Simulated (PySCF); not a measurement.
[Ra(CH3)3]− at several levels of theory

Computed with PySCF 2.14.0 (density fitting, no spin-orbit coupling) at the geometry relaxed with PBE0:

```xyz
13
[Ra(CH3)3]− (singlet)
Ra    0.0000    0.0000   -0.6810
C     2.8299   -0.0045    0.0051
H     3.4979    0.2506   -0.8514
H     3.1009    0.7337    0.7933
H     3.2184   -0.9782    0.3814
C    -1.4110    2.4530    0.0051
H    -1.9660    2.9040   -0.8514
H    -2.1859    2.3186    0.7933
H    -0.7621    3.2763    0.3814
C    -1.4188   -2.4485    0.0051
H    -1.5319   -3.1546   -0.8514
H    -0.9150   -3.0524    0.7933
H    -2.4563   -2.2981    0.3814
```

| level | basis | state | HOMO (eV) | gap (eV) | charge on Ra1 (e) | dipole about the centre of mass (D) | largest force component (eV/Å) |
| --- | --- | --- | --- | --- | --- | --- | --- |
| PBE0 | Ra CRENBL with ECP78, C def2-SVP, H def2-SVP | singlet | -0.61 | 2.91 | 0.99 | 4.96 | 0.01 |
| PBE0 | Ra CRENBL with ECP78, C def2-TZVP, H def2-TZVP | singlet | -0.88 | 3.10 | 1.44 | 5.36 | 0.47 |

Charges are Mulliken's, which hang on the basis. The relaxation used the grid (50, 194), these runs (75, 302) or, all-electron (x2c bases, spin-free X2C Hamiltonian), (99, 590).

**Question.** A further run in the first row's basis gives HOMO (eV) -0.40, gap (eV) 2.50, charge on Ra1 (e) 0.92, dipole about the centre of mass (D) 4.83, largest force component (eV/Å) 0.13. Which level was it?
A. B3LYP
B. wB97X

**Answer.** A. The others give HOMO -2.90 eV (wB97X).

In the first row's basis the gap widens with exact exchange: 2.5 to 2.9 eV for B3LYP, PBE0 (a fixed share); 6.4 eV for wB97X (rising or full at long range).

Time and hardware: 4 timed runs behind this (inputs of 13 atoms) needed 8.5 to 29 s of wall time each, on 2 threads of Intel Xeon Platinum 8488C (Sapphire Rapids). The hosts were shared with other jobs.
